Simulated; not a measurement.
The numbers below are computed, except where a source is named.
All-electron atom: neutral astatine in [Hg] 6p5. Level of theory: Dirac Kohn-Sham, Slater X-alpha with alpha = 0.667, spin-unpolarised, spherical densities, finite nucleus; open shells are shared between the two j in proportion to 2j + 1; Fermi nuclear charge, rms radius 5.5391 fm (a radial shooting solver on a logarithmic mesh with Libxc functionals).

Spin-orbit splittings of the eigenvalues, e(l+1/2) - e(l-1/2), with zeta = 2 splitting/(2l+1) and mean radii in bohr:

| shell | occ. | splitting (eV) | zeta (eV) | <r> j=l-1/2 | <r> j=l+1/2 |
|---|---|---|---|---|---|
| 2p | 6 | 2597 | 1731 | 0.05198 | 0.06127 |
| 3p | 6 | 585.3 | 390.2 | 0.1560 | 0.1729 |
| 3d | 10 | 123.2 | 49.28 | 0.1498 | 0.1549 |
| 4p | 6 | 146.4 | 97.60 | 0.3634 | 0.3987 |
| 4d | 10 | 27.31 | 10.92 | 0.4003 | 0.4113 |
| 4f | 14 | 6.495 | 1.856 | 0.4151 | 0.4210 |
| 5p | 6 | 30.04 | 20.03 | 0.8343 | 0.9210 |
| 5d | 10 | 3.926 | 1.571 | 1.105 | 1.143 |
| 6p | 5 | 2.954 | 1.969 | 2.388 | 2.800 |

Cost: the run behind this took 0.13 s of wall time on one thread (processor not recorded).
